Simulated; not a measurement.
The numbers below are computed, except where a source is named.
Ce+, 57 electrons, occupied as [Xe] 4f1 5d1 6s(up 1, down 0) (not the ground configuration). Code: a radial shooting solver on a logarithmic mesh with Libxc functionals. Model: non-relativistic Kohn-Sham, PBE, spin-polarised, spherical densities, point nucleus; open shells are filled with parallel spins first (spin-orbit coupling, left out, can overturn this in heavy ions); relativity is left out, which matters for an element this heavy.

Normalised radial functions P(r) = r R(r), r in bohr:

r,5s down,4f up
0.002154,0.0490,0.0000
0.002527,0.0562,0.0000
0.002942,0.0638,0.0000
0.003425,0.0721,0.0000
0.003988,0.0811,0.0000
0.004642,0.0906,0.0000
0.005404,0.1005,0.0000
0.006291,0.1105,0.0000
0.007324,0.1202,0.0000
0.008527,0.1290,0.0000
0.009926,0.1362,0.0000
0.01156,0.1409,0.0000
0.01345,0.1420,0.0000
0.01579,0.1377,0.0001
0.01838,0.1270,0.0001
0.0214,0.1084,0.0002
0.02491,0.0809,0.0004
0.029,0.0438,0.0007
0.03376,-0.0026,0.0013
0.0393,-0.0562,0.0022
0.04575,-0.1133,0.0037
0.05326,-0.1677,0.0061
0.062,-0.2110,0.0101
0.07218,-0.2333,0.0165
0.08403,-0.2245,0.0263
0.09783,-0.1772,0.0411
0.1148,-0.0844,0.0645
0.1336,0.0361,0.0966
0.1556,0.1680,0.1412
0.1811,0.2813,0.2009
0.2109,0.3409,0.2775
0.2455,0.3170,0.3714
0.2858,0.1976,0.4805
0.3327,-0.0010,0.5995
0.3873,-0.2316,0.7201
0.4509,-0.4248,0.8314
0.5249,-0.5102,0.9208
0.6111,-0.4412,0.9757
0.7114,-0.2175,0.9881
0.8348,0.1303,0.9542
0.9718,0.4810,0.8832
1.131,0.7648,0.7845
1.317,0.9226,0.6701
1.533,0.9343,0.5495
1.785,0.8203,0.4308
2.078,0.6316,0.3219
2.419,0.4277,0.2285
2.816,0.2546,0.1536
3.279,0.1326,0.0975
3.817,0.0595,0.0579
4.443,0.0225,0.0317
5.214,0.0065,0.0150
6.07,0.0016,0.0066
7.067,0.0003,0.0025
8.227,0.0000,0.0008
9.578,0.0000,0.0002
11.15,0.0000,0.0000
12.98,0.0000,0.0000

5s down: eigenvalue -42.363 eV, 4 radial nodes at r = 0.0335, 0.128, 0.332, 0.789 bohr, <r> = 1.59 bohr, 90 % of the charge inside 2.27 bohr. 4f up: eigenvalue -15.022 eV, 0 radial nodes, <r> = 1.03 bohr, 90 % of the charge inside 1.75 bohr.

The run behind this took 0.2 s (wall time) on one thread (processor not recorded).
